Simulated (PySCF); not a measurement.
ClH5SSi2. Atoms are numbered in the order given.

```xyz
9

Si    -1.9557     0.3137    -0.3886
S     -0.3209    -0.8328    -1.2183
Si     1.2917     0.1777    -0.2591
Cl     1.0300     0.2195     1.7952
H     -2.3502    -0.2049     0.9502
H     -1.5540     1.7471    -0.2782
H     -3.0855     0.1622    -1.3468
H      1.3859     1.5942    -0.7027
H      2.5249    -0.5850    -0.5802
```
Charge 0, spin multiplicity 1.

Geometry optimised at PBE0-D3(BJ)/def2-SVP. This is a generated structure with no PubChem entry under its InChIKey; it may be hypothetical. Other conformers were not sampled.

All values below come from PBE/def2-TZVP in PySCF.

ESP charges are fitted to the potential on shells at 1.4 to 2.0 van der Waals radii. Atomic charges (e):

```tsv
atom	Mulliken	Löwdin	ESP fit	meta-Löwdin
Si1	0.16	-0.02	0.11	0.40
S2	-0.25	0.29	-0.12	-0.35
Si3	0.31	-0.33	0.02	0.58
Cl4	-0.21	0.22	-0.09	-0.28
H5	0.00	-0.03	0.00	-0.07
H6	0.00	-0.03	-0.01	-0.07
H7	-0.01	-0.03	0.01	-0.06
H8	0.00	-0.03	0.03	-0.08
H9	0.00	-0.03	0.06	-0.07
```

Computed Mayer and Wiberg (Löwdin basis) orders of the bonds:
```csv
bond,Mayer,Wiberg
Si1–S2,1.09,1.52
S2–Si3,1.17,1.61
Si3–Cl4,1.16,1.84
Si1–H5,0.93,0.97
Si1–H6,0.93,0.96
Si1–H7,0.94,0.97
Si3–H8,0.91,0.94
Si3–H9,0.92,0.95
```
